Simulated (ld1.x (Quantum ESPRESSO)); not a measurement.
## Plane-wave convergence, TM potential for francium (Fr)

```json
{
  "Element": "francium (Fr)",
  "Generator": "ld1.x (Quantum ESPRESSO) 7.5",
  "Type": "norm-conserving Troullier–Martins (Kleinman–Bylander form)",
  "Functional": "PBE",
  "Relativity": "scalar-relativistic",
  "Frozen core": "[Rn]",
  "Valence charge": "1",
  "Reference configuration": "6d1 7s0 7p0",
  "Partial waves": "7p (bound, empty): rc 3.50 bohr; 6d (bound): rc 4.20 bohr; 7s (bound, empty): rc 4.20 bohr",
  "Local potential": "the s channel",
  "Core correction": "none"
}
```

The pseudo-atom Hamiltonian at the reference potential is diagonalised in spherical Bessel functions j_l(qr) that vanish at 20 bohr, with q² up to the cutoff. All-electron valence levels (Ry): 7p -0.0711, 6d -0.0448, 7s -0.1851.

Problem. How do the lowest levels (Ry) of each channel move with the cutoff, and are there ghosts?

Solution.

| cutoff (Ry) | p #1 | p #2 | d #1 | d #2 | s #1 | s #2 | f #1 | Σ f·Δε (mRy) |
| --- | --- | --- | --- | --- | --- | --- | --- | --- |
| 8 | -0.1150 | 0.0070 | -0.0440 | 0.0344 | -0.1850 | -0.0203 | 0.0493 | 0.0 |
| 10 | -0.1184 | 0.0053 | -0.0440 | 0.0344 | -0.1851 | -0.0203 | 0.0493 | 0.0 |
| 400 | -1.0025 | -0.0702 | -0.0440 | 0.0344 | -0.1851 | -0.0203 | 0.0493 | 0.0 |

Result: ghost state, extra bound levels that the all-electron valence spectrum of the same l lacks: p at -13.6 eV (a true bound ghost makes a file unfit for plane-wave use); 10 mRy is reached at 6 Ry and 1 mRy at 6 Ry.

The cutoffs count occupied waves only; the empty 7p level needs 25 Ry at the loose tolerance.

Time and hardware: the calculation behind this took 1.2 s on one thread (processor not recorded).
